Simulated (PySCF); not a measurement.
Problem. Write a Z-matrix for ZrMe4 (`[CH3][Zr]([CH3])([CH3])[CH3]`) as optimised with PBE0-D3(BJ)/def2-SVP. (Singlet state.)

Solution. 
Z-matrix in Å and degrees, rows numbered from 1:
```
Zr
C   1  2.2151
H   2  1.1057  1  111.48
H   2  1.1057  1  111.10  3  -119.98
H   2  1.1058  1  111.35  3   120.16
C   1  2.2142  2  109.20  3   127.39
H   6  1.1060  1  111.25  2   120.75
H   6  1.1058  1  111.40  2     0.85
H   6  1.1059  1  111.55  2  -119.26
C   1  2.2159  2  109.43  3     7.49
H  10  1.1060  1  111.42  2   115.75
H  10  1.1061  1  111.17  2    -3.99
H  10  1.1058  1  111.87  2  -124.02
C   1  2.2152  2  109.38  3  -112.79
H  14  1.1058  1  111.27  2     0.78
H  14  1.1057  1  111.57  2  -119.40
H  14  1.1059  1  111.09  2   120.60
```

Zr1 (zirconium bonded to 4 C) is tetrahedral (angles from 109.2° to 109.8°). All 4 C–Zr bonds measure 2.214 to 2.216 Å.

Method used: PySCF 2.14.0, PBE0-D3(BJ)/def2-SVP geometry optimisation, gas phase, def2 core potentials past Kr.

No frequency check.

The PBE0-D3(BJ)/def2-SVP geometry optimisation behind this (17 atoms in its input) took 3.2 min on one thread of Arm Neoverse V2, with a peak memory of 0.58 GiB. The host was shared, so the time is rough.
